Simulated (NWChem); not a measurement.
|  | SMILES | formula | geometry optimised at |
|---|---|---|---|
| A | [Ca]([SH])[F] | CaHSF | PBE0/def2-SVP |
| B | [Cl][AlH][O][SiH3] | AlSiH4OCl | B3LYP/6-31G* (spherical d) |
| C | C=C=CB(F)F | C3H3BF2 | PBE-D3(BJ)/def2-SVP |
| D | [SiH3][InH2] | InSiH5 | PBE0/def2-SVP |

Q: Rank by dipole moment, lowest first, as NWChem gives it at M06-L/def2-SVP; def2 core potentials past Kr. Flexible species stand in one conformer each, which need not be the lowest.

A: D (0.31 D), B (1.11 D), C (2.12 D), A (4.50 D)
